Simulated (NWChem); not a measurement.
Species: C₂HCl₂ cation

```xyz
5

Cl    -0.2604    -2.0801     0.0000
C      0.2423    -0.6028     0.0000
C      0.6787     0.6211     0.0000
Cl    -0.3247     1.9803     0.0000
H      1.7781     0.7557     0.0000
```
Atoms are numbered in this order, from 1.

Computed with NWChem. Pople sets run with spherical d functions. Coordinates come from a PBE0/def2-SVP optimisation. B3LYP is NWChem's, with the RPA form of VWN correlation. Vzz is the largest principal value of the second derivative of the potential at the nucleus (NWChem prints the opposite sign); η is the asymmetry. Non-relativistic.

```
level              Vzz Cl1 (a.u.)  η Cl1  Vzz Cl4 (a.u.)  η Cl4  relative time
-----------------  --------------  -----  --------------  -----  -------------
B3LYP/def2-SVP              3.143   0.98           4.574   0.15              1
B3LYP/def2-TZVP             3.462   0.99           5.087   0.15              6
CAM-B3LYP/6-31G*            3.565   0.87           4.870   0.12              3
CAM-B3LYP/cc-pVTZ           3.226   0.99           4.735   0.13             40
```

Relative times are rough (shared machine, one core).
